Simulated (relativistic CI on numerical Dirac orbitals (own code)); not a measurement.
## Ds⁸²⁺: sensitivity of the levels to the model

Base calculation: Dirac-Coulomb-Breit CI, separate exchange-only KLI orbitals for each configuration, a model potential for QED, unscaled Slater integrals.

Configuration list (outside the closed core [Ne] 3s2): 3p⁶3d¹⁰, 3p⁶3d⁹4s, 3p⁶3d⁹4p, 3p⁶3d⁹4d, 3p⁵3d¹⁰4s, 3p⁶3d⁹4f, 3p⁶3d⁸4s², 3p⁵3d¹⁰4p, 3p⁶3d⁸4s4p, 3p⁶3d⁸4s4d, 3p⁶3d⁹5s, 3p⁶3d⁸4p², 3p⁵3d¹⁰4d, 3p⁵3d⁹4s², 3p⁶3d⁹5p, 3p⁵3d¹⁰4f. Levels of other configurations are missing.

Variants: (1) Breit term removed. Shifts of the energy above 3p⁶3d¹⁰ ¹S0, in eV, for the lowest level and the first level of each name with at least 55 % of one term (blank where a level changes its place among those of its configuration and J or its character, or is not in the variant):

```tsv
Level	Base	Δ(1)
3p⁶3d¹⁰ ¹S0	0.00	0.00
3p⁶3d⁹4s ³D3	3833.47	+3.16
3p⁶3d⁹4s ¹D2	3837.33	+2.83
3p⁶3d⁹4s ³D1	4270.81	+9.34
3p⁶3d⁹4s ³D2	4272.75	+9.83
3p⁶3d⁹4p ³F°2	4468.75	+3.71
3p⁶3d⁹4p ³F°4	4924.03	+5.74
3p⁶3d⁹4p ³D°3	4933.29	+5.09
3p⁶3d⁹4d ¹P1	5354.70	+9.48
3p⁶3d⁹4p ³P°0	5356.94	+10.98
3p⁶3d⁹4d ³G5	5357.17	+10.15
3p⁶3d⁹4d ³D3	5364.99	+8.93
3p⁶3d⁹4d ³F4	5368.17	+9.07
3p⁶3d⁹4d ³P0	5418.10	+7.43
3p⁶3d⁹4f ³P°0	5617.88	+7.63
3p⁶3d⁹4f ³P°1	5624.89	+9.08
3p⁶3d⁹4d ³G3	5631.69	+14.08
3p⁶3d⁹4d ³D1	5632.06	+13.56
3p⁶3d⁹4d ³F2	5642.88	+13.01
3p⁶3d⁹4f ³H°6	5679.34	+13.32
3p⁶3d⁹4f ³F°4	5690.79	+11.95
3p⁶3d⁹4f ³G°5	5693.44	+12.19
```

At this charge energies of transitions that change n are usually good to better than 1 %, and those within a shell (Δn = 0) to a few per cent.

Ionisation energy from the two ground configurations alone: base 11724.7 eV; Breit term removed 11739.2 eV. The NIST ASD value (theoretical) is 11730 eV.

LS names give the leading component of a level, which can be under half, so a name can repeat, a term be missing and a line seem to break the LS rules.

Time and hardware: of two timed runs behind this, the shorter took 0.87 s of wall time and the longer 1.6 s, on one thread (processor not recorded).
